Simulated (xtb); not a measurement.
A geometry relaxed with GFN2-xTB (xtb 6.7.1), charge 0, multiplicity 2:

```xyz
3

Al    -0.4017     0.6104     0.0000
I      2.0081    -0.2055     0.0000
H     -1.6064    -0.4050     0.0000
```

Write the SMILES and the bond lengths and angles.

`[AlH][I]`
Bonded distances (Å): Al1–I2 2.544, Al1–H3 1.576. Angles (°): I2–Al1–H3 121.2.
